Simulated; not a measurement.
Basis sets compared for Cu(acac)(SMe2) (C7H13CuO2S). The state is a singlet with charge 0. Geometry PBE-D4/def2-SVP. The program on 2 threads of AMD EPYC 7R13 on a shared host and a share (18 GiB) of an NVIDIA H100 80GB HBM3; times are rough, and most runs start from earlier orbitals.

```xyz
24

Cu    0.8024   -0.1638   -0.4328
O     0.0800    1.6175   -0.0375
C    -0.5955    1.8346    1.0276
C    -1.0901    3.2602    1.1974
C    -0.9089    0.8838    2.0332
C    -0.5292   -0.4832    2.0581
C    -0.9667   -1.3365    3.2355
O     0.1598   -1.0955    1.1701
H    -1.6875    3.4099    2.1160
H    -0.2209    3.9501    1.2133
H    -1.6997    3.5444    0.3149
H    -1.5037    1.2449    2.8839
H    -1.5510   -0.7763    3.9889
H    -0.0716   -1.7768    3.7215
H    -1.5734   -2.1887    2.8650
S     1.9056   -0.8832   -2.1348
C     1.2059   -0.0474   -3.6061
C     1.3337   -2.5933   -2.4544
H     0.1084   -0.1839   -3.6503
H     1.6827   -0.4314   -4.5301
H     1.4324    1.0283   -3.4865
H     0.2310   -2.6285   -2.5422
H     1.8098   -2.9934   -3.3719
H     1.6464   -3.1916   -1.5786
```

Single mean-field runs in def2-TZVP are fitted with def2-universal-jkfit.

Binding counts from free atoms (Cu doublet, O triplet, C triplet, H doublet, S triplet) in the same basis, without a counterpoise term.

```json
{"level": "PBE-D4/def2-SVP", "functions": "240", "energy (Eh)": "-2462.2071", "HOMO (eV)": "-3.86", "LUMO (eV)": "-1.28", "binding per atom (eV)": "4.38", "wall time": "4 s"}
{"level": "PBE0-D4/def2-SVP", "functions": "240", "energy (Eh)": "-2462.2731", "HOMO (eV)": "-5.31", "LUMO (eV)": "-0.36", "binding per atom (eV)": "4.27", "wall time": "4.4 s"}
```

Task: Estimate the rows for PBE-D4/def2-TZVP (with forces), PBE0-D4/def2-TZVP.

Result: 
```
                         level  functions  energy (Eh)  HOMO (eV)  LUMO (eV)  binding per atom (eV)  wall time
PBE-D4/def2-TZVP (with forces)        439   -2463.0713      -4.19      -1.57                   4.31        3 s
             PBE0-D4/def2-TZVP        439   -2463.1193      -5.60      -0.61                   4.21      4.1 s
```
